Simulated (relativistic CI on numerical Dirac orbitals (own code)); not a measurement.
One change at a time: At⁶¹⁺

Base calculation: Dirac-Coulomb-Breit CI, orbitals from a KLI potential per configuration, model QED, unscaled Slater integrals.

Configuration list (outside the closed core [Ne]): 3s²3p⁶3d⁶, 3s²3p⁵3d⁷, 3s²3p⁴3d⁸, 3s3p⁶3d⁷, 3p⁶3d⁸, 3s3p⁵3d⁸, 3s²3p⁶3d⁵4s, 3s²3p⁶3d⁵4p, 3s²3p⁴3d⁷4s, 3s²3p⁶3d⁵4d, 3s²3p⁵3d⁶4s, 3s²3p⁶3d⁵4f, 3s²3p⁶3d⁴4s², 3s3p⁶3d⁶4s, 3p⁶3d⁷4s, 3s²3p⁶3d⁵5s. Levels of other configurations are missing.

Variants: (1) P86 correlation estimate; (2) QED terms removed; (3) only the first configuration. Shifts of the energy above 3s²3p⁶3d⁶ ³F4, in eV, for the lowest level and the first level of each name with at least 55 % of one term (blank where a level changes its place among those of its configuration and J or its character, or is not in the variant):

```tsv
Level	Base	Δ(1)	Δ(2)	Δ(3)
3s²3p⁶3d⁶ ³F4	0.000	0.000	0.000	0.000
3s²3p⁶3d⁶ ³P0	33.438	+0.001	-0.003	+1.952
3s²3p⁶3d⁶ ⁵D3	127.683	0.000	-0.331	-0.457
3s²3p⁶3d⁶ ³H6	137.373	-0.001	-0.330	-1.286
3s²3p⁶3d⁶ ³G5	137.686	-0.001	-0.329	-0.908
3s²3p⁶3d⁶ ³P1	167.239	0.000	-0.326	+0.854
3s²3p⁶3d⁶ ³F3	168.320	0.000	-0.324	+0.650
3s²3p⁶3d⁶ ⁵D2	261.264	0.000	-0.657	-0.343
3s²3p⁶3d⁶ ⁵D0	264.457	0.000	-0.655	-0.164
3s²3p⁶3d⁶ ³H5	272.886	-0.001	-0.658	-1.095
3s²3p⁶3d⁶ ¹I6	276.342	-0.001	-0.658	-1.436
3s²3p⁶3d⁶ ¹D2	329.228	+0.001	-0.647	+1.318
3s²3p⁶3d⁶ ¹S0	351.557	+0.001	-0.646	+2.401
3s²3p⁵3d⁷ ⁵G°6	517.499	+0.379	+1.174	
3s²3p⁵3d⁷ ³P°0	531.000	+0.379	+1.184	
3s²3p⁵3d⁷ ³F°4	549.619	+0.379	+1.173	
3s²3p⁵3d⁷ ⁵G°5	653.374	+0.379	+0.853	
3s²3p⁵3d⁷ ³I°7	676.696	+0.379	+0.856
```

At this charge energies of transitions that change n are usually good to better than 1 %, and those within a shell (Δn = 0) to a few per cent.

Ionisation energy from the two ground configurations alone: base 6604.49 eV; P86 correlation estimate 6606.65 eV. The NIST ASD value (theoretical) is 6604 eV.

LS names give the leading component of a level, which can be under half, so a name can repeat, a term be missing and a line seem to break the LS rules.

Cost: 4 timed runs behind this needed 0.11 to 2.2 s of wall time each, on one thread (processor not recorded).
